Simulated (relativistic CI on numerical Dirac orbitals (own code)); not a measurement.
Electric-dipole lines of Rg C

Calculated at this level of theory: Dirac-Coulomb-Breit CI, orbitals from a KLI potential per configuration, model QED (radiative potential, 1s self-energy scaled to tabulated hydrogen-like ionisation energies up to Z = 110 and extrapolated), unscaled Slater integrals (own radial code, finite nucleus).

CI space (outside the closed core [Ne]): 3s2, 3s.3p, 3p2, 3s.3d, 3d2, 3p.3d, 3p.4s, 3s.4s, 3d.4s, 3s.4p, 3s.4d, 3s.4f, 3s.5s, 3s.5p, 4s2, 3s.5d. Levels of other configurations are missing.

```csv
λ vac (Å),Lower,Upper,A (s⁻¹),log gf,S velocity/length
1.1417,3s.3p 3P°_2 [5],3s.5d 3D_3 [66],3.73e+14,-0.29,0.97
1.6112,3s.3p 3P°_2 [5],3s.4d 3D_3 [46],6.98e+14,0.28,0.99
1.6237,3s.3p 1P°_1 [6],3s.4d 1D_2 [47],6.24e+14,0.09,0.99
1.6657,3p2 1D_2 [7],3s.4f 3F°_3 [49],5.31e+14,0.19,0.99
1.6741,3s.3d 3D_1 [9],3s.4f 3F°_2 [48],1.27e+15,0.43,0.99
1.6822,3s.3d 3D_2 [10],3s.4f 3F°_3 [49],9.07e+14,0.43,0.99
1.7778,3s.3d 3D_3 [13],3s.4f 3F°_4 [50],1.44e+15,0.79,0.99
1.7828,3s.3d 1D_2 [14],3s.4f 1F°_3 [51],1.37e+15,0.66,0.99
2.0576,3s.3p 3P°_2 [5],3s.4s 3S_1 [36],3.98e+14,-0.12,0.99
3.7913,3s.3p 3P°_1 [3],3s.3d 3D_2 [10],2.23e+14,0.38,1.01
3.7920,3p.3d 3F°_2 [11],3d2 3F_2 [23],1.02e+14,0.04,1.01
3.8038,3s.3p 3P°_0 [2],3s.3d 3D_1 [9],9.01e+13,-0.23,1.02
3.8113,3s.3p 3P°_2 [5],3p2 3P_2 [17],1.32e+14,0.16,1.00
3.8152,3p2 3P_1 [8],3p.3d 3P°_1 [21],1.11e+14,-0.14,1.02
3.8163,3p2 1D_2 [7],3p.3d 3D°_2 [19],1.12e+14,0.09,1.01
3.8212,3s.3d 3D_3 [13],3p.3d 3D°_3 [27],7.36e+13,0.05,0.99
3.8228,3p2 3P_0 [4],3p.3d 3D°_1 [12],1.34e+14,-0.06,1.03
3.8243,3s.3p 3P°_0 [2],3p2 3P_1 [8],6.59e+13,-0.36,1.00
3.8254,3p.3d 3F°_3 [16],3d2 1G_4 [31],9.54e+13,0.27,1.06
3.8290,3s.3d 1D_2 [14],3p.3d 1P°_1 [28],1.35e+14,-0.05,0.96
3.8343,3s2 1S_0 [1],3s.3p 1P°_1 [6],1.77e+14,0.07,1.00
3.8443,3s.3p 1P°_1 [6],3p2 1S_0 [18],2.60e+14,-0.24,0.99
3.8560,3s.3d 3D_1 [9],3p.3d 3D°_2 [19],8.03e+13,-0.05,1.00
3.8733,3p.3d 3D°_1 [12],3d2 3F_2 [23],9.67e+13,0.04,1.04
3.8776,3s.3d 3D_3 [13],3p.3d 3F°_4 [25],1.27e+14,0.41,1.00
3.8855,3s.3p 1P°_1 [6],3p2 3P_2 [17],1.30e+14,0.17,1.00
3.8859,3s.3d 3D_2 [10],3p.3d 3F°_3 [20],2.20e+14,0.54,1.02
3.8895,3s.3d 1D_2 [14],3p.3d 1D°_2 [26],1.02e+14,0.06,0.98
9.4587,3s.4s 3S_1 [36],3s.4p 3P°_2 [42],3.07e+13,0.31,0.99
13.983,3s.3p 3P°_2 [5],3s.3d 3D_3 [13],2.69e+12,-0.26,1.06
```

Terms are leading LS components. Brackets give the number of a level in order of energy, since labels repeat. The list gives strong lines, with weight on those to low levels. Levels whose partners in the same complex of configurations lie outside the list can be far off, and so can their lines. Rates are taken at the computed energies, electric ones in the length gauge. A velocity-to-length ratio far from 1 marks an uncertain rate.

At this charge energies of transitions that change n are usually good to better than 1 %, and those within a shell (Δn = 0) to a few per cent.

LS names give the leading component of a level, which can be under half, so a name can repeat, a term be missing and a line seem to break the LS rules.

The calculation behind this needed 0.89 s (wall time) on one thread (processor not recorded).
